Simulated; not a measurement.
Reactions of C2H7BFGa (`C[BH][Ga]([CH3])[F]`).

Calculated with an electronic-structure code (gas phase, PBE0-D4/def2-TZVP geometries, no zero-point term in ΔE). CBS: MP2 limit from def2 TZ/QZ plus the TZ coupled-cluster correction, frozen cores. This one scheme is used for every species. For Ga, Se outer-core shells are correlated without core-valence functions, which leaves a few kJ/mol of doubt a bond. Scalar relativity is left out up to krypton. Each species was taken in one conformer, which may not be the lowest.

Q: Order these by ΔE at CCSD(T)/CBS, lowest first. (Best estimate.)
A. `C[BH][Ga]([CH3])[F]` + H₂Se → `[CH3][Ga]([F])[SeH]` + `BC`
B. `C[BH][Ga]([CH3])[F]` + `NC[SiH3]` → `CBNC[SiH3]` + `[CH3][GaH][F]`
C. `C[BH][Ga]([CH3])[F]` + H₂ → `BC` + `[CH3][GaH][F]`
D. `C[BH][Ga]([CH3])[F]` + CH₄ → `[CH3][Ga]([CH3])[F]` + `BC`
E. `C[BH][Ga]([CH3])[F]` + HCl → `CBCl` + `[CH3][GaH][F]`
F. `C[BH][Ga]([CH3])[F]` + `N[SiH](O)F` → `CBO[SiH](N)F` + `[CH3][GaH][F]`

A: B (-1.67 eV), F (-1.55 eV), A (-1.26 eV), E (-1.17 eV), C (-0.28 eV), D (-0.03 eV).

Largest T1 diagnostic: 0.013, for `[CH3][GaH][F]`.

Wall-clock times of runs on species here: PBE0-D4/def2-TZVP vibrational analysis (11 runs), 0.15 to 85 s each. They ran on 2 to 4 threads of AMD EPYC 7R13 or Arm Neoverse V2 (where recorded), plus one NVIDIA H100 GPU for one of the runs. Some shared hosts and GPUs; development build.
